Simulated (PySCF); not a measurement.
Molecule: `C[Se+](C)C`, [C$_{3}$H$_{9}$Se]+.

Atom-mapped SMILES (the numbers label the heavy atoms): `[CH3:1][Se+:2]([CH3:3])[CH3:4]`; H(Xn) means a hydrogen on atom n.

Geometry PBE0-D3(BJ)/def2-SVP throughout; GIAO in PySCF, gas phase, one conformer, non-relativistic; equivalent atoms averaged; basis pcSseg-2.

Problem. How do the absolute shieldings σ depend on the functional? (ppm; last column core-seconds on 1 thread of an Arm Neoverse V1, shared host; the GGAs took longer than the global hybrids here, which isn't the general rule, and the cause wasn't traced)

Solution. 
```
functional                    kind  C1/C3/C4     Se2  H(C1)/H(C3)/H(C4)  core-s
        HF            Hartree–Fock     169.1  1710.7              29.10      24
       LDA                     LDA     150.5  1375.6              28.21      46
       PBE                     GGA     151.0  1407.1              28.64      52
      BLYP                     GGA     145.4  1347.9              28.80      52
      BP86                     GGA     150.5  1396.0              28.68      57
      OPBE                     GGA     157.6  1470.2              28.67      54
       KT2                     GGA     155.1  1486.1              28.62      55
       KT3                     GGA     154.2  1470.0              28.79      54
     B97-D                     GGA     149.8  1382.8              28.79      57
     B3LYP           global hybrid     151.0  1432.3              28.80      46
      PBE0           global hybrid     157.4  1507.5              28.69      43
  mPW1PW91           global hybrid     156.7  1497.9              28.73      46
      WP04           global hybrid     142.8  1334.5              28.97      39
     B97-2           global hybrid     156.4  1484.1              28.78      43
 BHandHLYP           global hybrid     158.2  1545.1              28.85      41
 CAM-B3LYP  range-separated hybrid     155.5  1475.4              28.75      61
   wB97X-D  range-separated hybrid     158.4  1491.8              28.82      60
   LC-wPBE  range-separated hybrid     163.5  1545.5              28.79      73
```

Problem. Which nucleus moves most, in ppm?

Solution. Se2 (selenium bonded to 3 C): from 1334.5 ppm with WP04 to 1710.7 ppm with HF. The smallest spread is 0.88 ppm, at H(C1)/H(C3)/H(C4). Proton shifts span only some 12 ppm, so a few tenths of a ppm matter as much there as several ppm in carbon.

Relativistic effects, spin–orbit coupling among them, are left out; they matter for Se and for the light atoms bonded to it.
